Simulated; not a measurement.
Isoelectronic series with 50 electrons, each ion in its NIST ground configuration. Method: scalar-relativistic Kohn-Sham, PBEsol, spin-unpolarised, spherical densities, finite nucleus; Fermi nuclear charge, rms radius of each element as measured or else 0.836 A^(1/3) + 0.57 fm; computed with a radial shooting solver on a logarithmic mesh with Libxc functionals. Total energies (hartree) and mean radii <r> (bohr):

ion        configuration  E (hartree)      4d      4p      4s
Sn     [Kr] 4d10 5s2 5p2  -6174.29185   1.100  0.8860  0.8186
Cs5+   [Kr] 4d10 5s2 5p2   -7777.4947  0.8292  0.7377  0.6938
Nd10+  [Kr] 4d10 4f2 5s2   -9593.7426  0.6882  0.6360  0.6030
Tb15+      [Kr] 4d10 4f4  -11632.0963  0.5921  0.5595  0.5326
Yb20+      [Kr] 4d10 4f4  -13901.3077  0.5143  0.4950  0.4728
Re25+      [Kr] 4d10 4f4  -16408.9862  0.4549  0.4432  0.4235
Hg30+      [Kr] 4d10 4f4  -19166.3895  0.4080  0.4007  0.3824
At35+      [Kr] 4d10 4f4  -22187.2529  0.3698  0.3652  0.3475
Th40+      [Kr] 4d10 4f4  -25487.4808  0.3382  0.3351  0.3173
Am45+      [Kr] 4d10 4f4  -29087.8244  0.3114  0.3093  0.2910
Fm50+      [Kr] 4d10 4f4  -33013.8734  0.2885  0.2868  0.2676

Time and hardware: 11 timed runs behind this took 0.07 to 0.08 s of wall time each (median 0.08 s), on one thread (processor not recorded).
